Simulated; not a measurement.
Consider the substitution at a C–C bond: `BCC(Cl)Cl` + `N#CO` → `BCOC#N` + `ClCCl`.

Isolated molecules relaxed with PBE0-D4/def2-TZVP; ΔE leaves out vibrations. CCSD(T)/CBS adds triple-zeta CCSD(T) − MP2 to the extrapolated MP2 energy (def2 sets, frozen cores). This one scheme is used for every species. One conformer a species, not always the lowest.

```csv
level,ΔE (kJ/mol)
HF/def2-TZVPP,34.8
MP2/def2-TZVPP,63.4
```

(1) What does CCSD(T)/CBS give? (An estimate is asked.)

Largest T1 diagnostic among the species: 0.014.

Results:

(1) Computed: +56.8 kJ/mol. The listed levels differ from it by -22.0, 6.6 kJ/mol.

In def2-TZVPP, CCSD(T) changes the Hartree–Fock value by +20.9 kJ/mol (the triples alone add +2.3 kJ/mol) and MP2 changes it by +28.6 kJ/mol. From BLYP to BHLYP (50 % exact exchange), in def2-TZVPP and without D4, ΔE moves by +6.8 kJ/mol.

CCSD(T)/CBS has its own doubt, a few kJ/mol and more with outer-core shells, so smaller differences from it don't rank the levels.

Wall-clock times of runs on species here: PBE0-D4/def2-TZVP vibrational analysis (4 runs), 12 s to 2.4 min each. They ran on 2 to 4 threads of various AMD EPYC and Arm Neoverse processors. Shared hosts; development build.
